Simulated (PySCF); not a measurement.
A mixed set of molecules. Level of theory: PySCF, TDDFT CAM-B3LYP/def2-SVPD, vertical, gas phase, core orbitals frozen in the response. Geometries: GFN2-xTB; one conformer of each isolated species. Triplets are in the Tamm–Dancoff approximation.

Question: Rank by computed lowest singlet excitation energy, highest first.
A. `C([SiH2][SiH2][SiH3])=C`
B. `C=CC[C@@H]1CC(=O)O1`
C. `C[SiH](C)/C=C/C(=O)O`
D. `C=C/C=C/OC(C)=O`
E. `C1CC1[C@H]1CO[SiH2]O1`

Answer: E (7.18 eV), A (6.42 eV), B (5.98 eV), D (5.50 eV), C (4.94 eV).

| SMILES | S1 (eV) | LUMO (eV) | gap (eV) | first f ≥ 0.01 (nm) | f (S1) | α (au) | S1 mainly |
| --- | --- | --- | --- | --- | --- | --- | --- |
| C1CC1[C@H]1CO[SiH2]O1 | 7.18 | 1.26 | 10.60 | 162 | 0.001 | 82.6 | H→L (41%) |
| C=C[SiH2][SiH2][SiH3] | 6.42 | 0.37 | 9.30 | 193 | 0.445 | 114.9 | H→L (72%) |
| C=CC[C@@H]1CC(=O)O1 | 5.98 | 0.84 | 10.25 | 166 | 0.000 | 74.8 | H-1→L+2 (60%) |
| C=C/C=C/OC(C)=O | 5.50 | 0.02 | 7.85 | 226 | 0.941 | 90.1 | H→L (97%) |
| C[SiH](C)/C=C/C(=O)O | 4.94 | -0.58 | 8.87 | 205 | 0.000 | 97.1 | H-1→L (91%) |

H and L stand for HOMO and LUMO.

Time and hardware: 5 timed runs behind this (TDDFT CAM-B3LYP/def2-SVPD; inputs of 15 to 18 atoms) needed 32 s to 2.7 min of wall time each (median 61 s), on one thread of various Arm Neoverse and Intel Xeon processors (where recorded). Some hosts were shared with other jobs, which can slow a run.
